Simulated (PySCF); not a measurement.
A calculated (LDA, PySCF 2.14, cc-pVDZ-X2C, the spin-free X2C one-electron Hamiltonian (Gaussian nucleus)) atom or ion has these occupied shells.

```tsv
shell	electrons	orbital energy (eV)	rms radius, mean of both spins (bohr)
1s α	1	-121458.1	0.0148
1s β	1	-121458.1	0.0148
2s α	1	-22906.5	0.0599
2s β	1	-22906.5	0.0599
2p α	3	-19088.2	0.0568
2p β	3	-19088.2	0.0568
3s α	1	-5840.2	0.153
3s β	1	-5839.7	0.153
3p α	3	-4779.6	0.158
3p β	3	-4779.1	0.158
3d α	5	-3811.0	0.145
3d β	5	-3810.6	0.145
4s α	1	-1520.2	0.329
4s β	1	-1519.8	0.329
4p α	3	-1171.1	0.355
4p β	3	-1170.8	0.355
4d α	5	-807.69	0.371
4d β	5	-807.28	0.371
4f α	7	-436.71	0.368
4f β	7	-436.16	0.368
5s α	1	-356.38	0.677
5s β	1	-354.63	0.677
5p α	3	-246.11	0.761
5p β	3	-243.92	0.761
5d α	5	-127.22	0.898
5d β	5	-124.59	0.898
6s α	1	-69.243	1.48
6s β	1	-66.627	1.48
6p α	3	-42.159	1.82
6p β	3	-40.092	1.82
5f α	5	-22.635	1.43
7p α	1	-12.375	4.39
```

Name the element and its charge.

Pu²⁺ (plutonium, charge +2), in [Rn] 5f5 7p1, one real determinant (an excited configuration).
